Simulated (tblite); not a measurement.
C₄H₁₂OSi₂.
SMILES with atom numbers: `[SiH3:1][O:2][SiH:3]1[CH2:4][CH2:5][CH2:6][CH2:7]1` (hydrogens: H8, H9, H10 on Si1; H11 on Si3; H12, H13 on C4; H14, H15 on C5; H16, H17 on C6; H18, H19 on C7)

Cartesian coordinates in Å at the GFN2-xTB level; atoms count from 1:
```
atom  x, y, z in Å
Si1    3.4048    0.2864    0.1047
O2     1.8081    0.1976   -0.1503
Si3    0.3844   -0.0699   -0.8788
C4    -0.8813    1.2934   -0.4919
C5    -2.1537    0.5104   -0.1635
C6    -1.7593   -0.6993    0.6811
C7    -0.6317   -1.4456   -0.0412
H8     3.5349    0.7078    1.4966
H9     3.9719   -1.0410   -0.1273
H10    3.9427    1.2675   -0.8356
H11    0.6446   -0.2859   -2.3042
H12   -1.0598    1.9989   -1.3007
H13   -0.5729    1.8747    0.3781
H14   -2.8865    1.1305    0.3573
H15   -2.6101    0.1605   -1.0924
H16   -2.6190   -1.3487    0.8613
H17   -1.3966   -0.3482    1.6496
H18   -0.0706   -2.0672    0.6546
H19   -1.0597   -2.1125   -0.7898
```

Calculated harmonic vibrations of the isolated species, GFN2-xTB (tblite), most abundant isotopes, no scaling. This tight-binding method is rough: wavenumbers can miss measured ones by several per cent, in bad cases by 10 to 20. Modes of hydrogen on silicon can be 10 to 20 % off. One conformer, not necessarily the lowest. The optimisation stopped once no atom felt more than 0.01 eV/Å.

Lowest wavenumbers of the output (negative numbers stand for imaginary wavenumbers):
```
mode    cm-1
  1     -22.3
  2      30.0
  3      37.7
  4      94.2
  5     173.5
  6     212.8
  7     264.8
  8     381.0
```

Is this structure a minimum?

Not by this Hessian. 1 mode is imaginary beyond 20i (22i cm⁻¹), so at this level the point lies at or near a first-order saddle. The curvature is small, so loose convergence or finite differences may be the whole cause.

Which atoms move in the imaginary mode?

22i: H10 (Si–H hydrogen) 30 %, H9 (Si–H hydrogen) 28 %, H8 (Si–H hydrogen) 18 %. These are shares of the mass-weighted motion.

What is the remedy?

Step along that mode in both directions, optimise again with tighter thresholds and repeat the frequencies. The zero-point energy of this point (92.7 kcal/mol) counts the 50 real modes alone, and thermal corrections from it aren't those of a minimum.

The run took 1.2 s wall on one thread of an Arm Neoverse N1, shared host with 64 logical CPUs at a one-minute load of 33. This covers the Hessian and the dipole derivatives.
